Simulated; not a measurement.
Reactions of GaH$_{6}$N$_{3}$, SMILES `[NH2][Ga]([NH2])[NH2]`.

Calculated with an electronic-structure code (gas phase, PBE0-D4/def2-TZVP geometries, no zero-point term in ΔE). CCSD(T)/CBS adds triple-zeta CCSD(T) − MP2 to the extrapolated MP2 energy (def2 sets, frozen cores). This one scheme is used for every species, atoms too. DFT in def2-TZVPP. No spin–orbit coupling; open shells (•) take unrestricted orbitals. Spin–orbit coupling would lower the free atoms: clearly for Ga. Bonds to Br, Ga are less sure, by a few kJ/mol each and by 10 to 20 or more in all where they break to atoms, as the def2 sets lack core-valence functions. Scalar relativity is left out up to krypton. Each species was taken in one conformer, which may not be the lowest.

| reaction | CCSD(T)/CBS(def2) (kJ/mol) |
| --- | --- |
| `[NH2][Ga]([NH2])[NH2]` + H₂O → `[NH2][Ga]([NH2])[OH]` + NH₃ | -22 |
| `[NH2][Ga]([NH2])[NH2]` + H₂ → `[NH2][GaH][NH2]` + NH₃ | 8 |
| `[NH2][Ga]([NH2])[NH2]` → Ga• + 6 H• + 3 N• | ? |
| `[NH2][Ga]([NH2])[NH2]` + H₂S → `[NH2][Ga]([NH2])[SH]` + NH₃ | -58 |
| `[NH2][Ga]([NH2])[NH2]` + H–F → `[NH2][Ga]([NH2])[F]` + NH₃ | ? |
| `[NH2][Ga]([NH2])[NH2]` + HCl → `[NH2][Ga]([NH2])[Cl]` + NH₃ | -92 |
| `[NH2][Ga]([NH2])[NH2]` + HBr → `[NH2][Ga]([NH2])[Br]` + NH₃ | -104 |
| `[NH2][Ga]([NH2])[NH2]` + CH₃OH → `C[O][Ga]([NH2])[NH2]` + NH₃ | -20 |

(1) Fill in the missing values. (Best estimate.)

Largest T1 diagnostic: 0.013, for Ga•.

## Answers

(1) The calculation gave: `[NH2][Ga]([NH2])[NH2]` → Ga• + 6 H• + 3 N•: +3275.7 kJ/mol; `[NH2][Ga]([NH2])[NH2]` + H–F → `[NH2][Ga]([NH2])[F]` + NH₃: -54.9 kJ/mol.

Wall times of runs on species here (2 to 12 atoms): PBE0-D4/def2-TZVPP single point (16 runs), 0.05 to 12 s each; PBE0-D4/def2-TZVP vibrational analysis (16 runs), 0.15 s to 8.5 min each. They ran on 2 to 4 threads of various AMD EPYC, Arm Neoverse and Intel Xeon processors (where recorded). Some hosts were shared with other jobs. The program was a development build.
